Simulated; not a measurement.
Species: Sg3+. Configuration: [Rn] 5f14 6d1 6f2 (not the ground configuration). All-electron calculation, Dirac Kohn-Sham, PBEsol, spin-unpolarised, spherical densities, finite nucleus; open shells are shared between the two j in proportion to 2j + 1; Fermi nuclear charge, rms radius 5.97 fm (estimated from 0.836 A^(1/3) + 0.57 fm). Program: a radial shooting solver on a logarithmic mesh with Libxc functionals.

Normalised radial functions P(r) = r R(r) (large component), r in bohr:

r	7s1/2
0.001469	0.0589
0.001724	0.0627
0.002023	0.0662
0.002374	0.0692
0.002786	0.0715
0.003295	0.0728
0.003867	0.0726
0.004538	0.0706
0.005326	0.0662
0.00625	0.0592
0.007334	0.0489
0.008607	0.0351
0.0101	0.0177
0.01195	-0.0042
0.01402	-0.0277
0.01645	-0.0522
0.01931	-0.0754
0.02266	-0.0941
0.02659	-0.1042
0.0312	-0.1015
0.03662	-0.0827
0.04332	-0.0443
0.05083	0.0074
0.05965	0.0656
0.07	0.1171
0.08215	0.1447
0.0964	0.1331
0.1131	0.0754
0.1328	-0.0190
0.157	-0.1262
0.1843	-0.1921
0.2163	-0.1835
0.2538	-0.0877
0.2978	0.0670
0.3495	0.2144
0.4102	0.2774
0.4813	0.2083
0.5694	0.0091
0.6682	-0.2217
0.7841	-0.3881
0.9202	-0.4110
1.08	-0.2673
1.267	0.0046
1.487	0.3238
1.745	0.5971
2.064	0.7564
2.422	0.7603
2.843	0.6460
3.336	0.4689
3.915	0.2879
4.594	0.1464
5.391	0.0600
6.327	0.0192
7.484	0.0043
8.783	0.0008
10.31	0.0001
12.1	0.0000

7s1/2 (empty): eigenvalue -35.227 eV, 6 radial nodes at r = 0.0116, 0.0498, 0.129, 0.279, 0.573, 1.26 bohr, <r> = 2.44 bohr, 90 % of the charge inside 3.45 bohr.

Timing: the run behind this needed 0.19 s of wall time on one thread (processor not recorded).
